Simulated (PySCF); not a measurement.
CuI (SMILES [Cu][I]), singlet, geometry from GFN2-xTB (such geometries of metal compounds can be far from the true shape) (core potentials on I).

Input for PySCF:
```python
from pyscf import gto, scf, dft, tdscf

mol = gto.M(
    atom='''
Cu   -0.00000000   -0.00000000   -1.55408005
I     0.00000000    0.00000000    0.85034569
''',
    basis='def2-svp',
    ecp={'I': 'def2-svp'},
    verbose=3,
)

mf = dft.RKS(mol)
mf.xc = 'pbe'
mf.kernel()
td = mf.TDDFT()
td.nstates = 5
td.kernel()
td.analyze(verbose=3)
```

Task: What does this run give for the excitation energies found, HOMO energy, HOMO-LUMO gap, dipole moment, total energy, Mulliken (on the basis functions themselves) charges in atom order?

Result: 
```yaml
excitation_energies_found: 1.88, 1.88, 2.17, 2.17, 2.59 eV
HOMO energy: -5.17 eV
HOMO-LUMO gap: 1.75 eV
dipole_moment: 4.36 D
total_energy: -1937.752016 Ha
Mulliken (on the basis functions themselves) charges in atom order: Cu1 0.25, I2 -0.25
```
